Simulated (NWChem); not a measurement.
```
                   SMILES         formula  geometry optimised at
-  ----------------------  --------------  ---------------------
A               [OH][PbH]  PbH2O, singlet    PBE-D3(BJ)/def2-SVP
B                B(C)(C)S          C2H7BS          PBE0/def2-SVP
C  [F][Ta]([F])([F])=[NH]          TaNHF3    PBE-D3(BJ)/def2-SVP
D             C#CB(Cl)C#C         C4H2BCl    PBE-D3(BJ)/def2-SVP
```

Q: Rank by dipole moment, lowest first, as NWChem gives it at LRC-wPBEh/def2-SVP; def2 core potentials past Kr. Flexible species stand in one conformer each, which need not be the lowest.

A: C (0.75 D), B (1.28 D), D (1.70 D), A (1.99 D)
